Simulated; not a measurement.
Reactions of `BC=CO[SiH2][GaH2]`.

Computed with an electronic-structure code on PBE0-D4/def2-TZVP structures; ΔE is electronic, products minus reactants. CBS: MP2 limit from def2 TZ/QZ plus the TZ coupled-cluster correction, frozen cores. This one scheme is used for every species, atoms too. Double bonds are as drawn, so ΔE can hold a change between cis and trans. DFT in def2-TZVPP. Open shells (•) are unrestricted, without spin–orbit coupling. Spin–orbit coupling would lower the free atoms: a little for B, C, O, Si; clearly for Ga. For Ga outer-core shells are correlated without core-valence functions, so the limit isn't a true one: a few kJ/mol of doubt a bond, and 10 to 20 or more in all where bonds break to atoms. Scalar relativity is left out up to krypton. One conformer a species, not always the lowest.

```csv
reaction,B2PLYP (kJ/mol)
`B/C=C\O[SiH2][GaH2]` + ethanol → `CC[O][GaH2]` + `B/C=C/O[SiH3]`,-76
`B/C=C\O[SiH2][GaH2]` + `[CH3][AlH][OH]` → `[CH3][AlH][O][SiH2][GaH2]` + `B/C=C/O`,-48
`B/C=C\O[SiH2][GaH2]` + CH₃NH₂ → `C[NH][GaH2]` + `B/C=C/O[SiH3]`,-68
`B/C=C\O[SiH2][GaH2]` → B• + 2 C• + Ga• + 8 H• + O• + Si•,4814
```

Problem. Give the CCSD(T)/CBS values in the same order. (Best estimate.)

Solution. The program gave: -71, -45, -66, 4857 kJ/mol.

Largest T1 diagnostic: 0.015, for `C[NH][GaH2]`.

Wall times of runs on species here: PBE0-D4/def2-TZVP vibrational analysis (7 runs), 25 s to 2.6 min each. They ran on 2 to 4 threads of AMD EPYC 7R13 or Arm Neoverse V1 (where recorded), plus one NVIDIA H100 GPU for 2 of the runs. Some shared hosts and GPUs; development build.
